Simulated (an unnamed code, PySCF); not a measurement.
C2H6BNO2, SMILES C=COB(N)O.

The structure is a stationary point at PBE-D3(BJ)/def2-SVP. This is a generated structure with no PubChem entry under its InChIKey; it may be hypothetical. The values are those of a single conformer.

Vertical ionisation energy (IE) and electron affinity (EA) in eV. Rows of orbital energies are one-electron estimates. Where ΔSCF, EOM or ADC give a negative EA the extra electron is unbound and the value depends on the basis.

```csv
level,IE,EA
"−ε(HOMO), −ε(LUMO), ωB97X/def2-TZVP (PySCF)",9.21,-2.48
"−ε(HOMO), −ε(LUMO), PBE/def2-TZVP (PySCF)",5.65,0.67
"ΔSCF, ωB97X-V/def2-SVPD (unnamed code), final states of multiplicity 2 and 2",(withheld),(withheld)
"ΔSCF, PBE/def2-SVPD (unnamed code), final states of multiplicity 2 and 2",8.84,-0.83
```

Task: Complete the blanks. (An estimate is asked for; the answer gives what the named calculation found.)

Result: 
- ΔSCF, ωB97X-V/def2-SVPD (unnamed code), final states of multiplicity 2 and 2, IE: 9.21
- ΔSCF, ωB97X-V/def2-SVPD (unnamed code), final states of multiplicity 2 and 2, EA: -1.28

Task: What vertical singlet–triplet gap does ΔSCF give with ωB97X-V/def2-SVPD (unnamed code) and with PBE/def2-SVPD (unnamed code)? (An estimate is asked for; the answer gives what the named calculation found.)

Result: 4.29 and 4.17 eV (triplet above singlet where positive).
